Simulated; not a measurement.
Someone proposes this structure and relaxes it. C4H6S (intended: SMILES CC1=C[C@H]1S), flat 2D drawing taken as the geometry.

```xyz
11

C      1.9122    -0.2533     0.0000
C      0.4671     0.1867     0.0000
C     -0.5644     1.2904     0.0000
C     -1.0044    -0.1548     0.0000
S     -2.5040     0.0276     0.0000
H      1.5891    -1.3146     0.0000
H      2.2354     0.8079     0.0000
H      2.9735    -0.5764     0.0000
H     -0.8095     2.3465     0.0000
H     -0.9451    -1.2626     0.0000
H     -3.3498    -1.0975     0.0000
```
Charge 0, spin multiplicity 1.

Q: Describe the outcome of relaxing it with PBE-D3(BJ)/def2-TZVP, restricted.

A: After 14 energy evaluations the energy has fallen by 1173.2 kJ/mol and it rearranges. Against the intended bonding: No longer counted as bonds: C1–H7 (1.11 → 2.09 Å), C2–C4 (1.51 → 2.50 Å). Newly counted as bonds: C2–H7 (1.87 → 1.09 Å). The end point (Cs): first-order saddle, 108i cm⁻¹. The lowest imaginary mode moves mainly H11, H6, H10, H7. The symmetry of the start probably held the run here.
Followed downhill from there, the structure relaxes by a further 2.17 kJ/mol and now the bonds are those of the previous point (now against before: another conformation, C–C–C–C torsions 28° against 0°). The end point (C1): minimum.

Final geometry:
```xyz
11

C      1.8614    -0.5228     0.1145
C      1.1827     0.6177    -0.1030
C     -0.2517     0.8127     0.0595
C     -1.1712    -0.1652    -0.0786
S     -2.8688     0.0665     0.2868
H      1.3718    -1.4181     0.5037
H      1.7437     1.5022    -0.4237
H      2.9326    -0.5875    -0.0761
H     -0.5923     1.8287     0.2831
H     -0.8717    -1.1717    -0.3803
H     -3.3358    -0.9634    -0.4564
```

The intended structure (SMILES CC1=C[C@H]1S) lies 104.6 kJ/mol higher at this level. Bonds are judged by distance (1.2 times the sum of covalent radii, 1.32 for bridging hydrogen, 1.5 where pieces are held stiffly; atoms across a flat four-ring of two O, N, S or halogen bridges, and doubly bridged s-block atoms, are not joined).
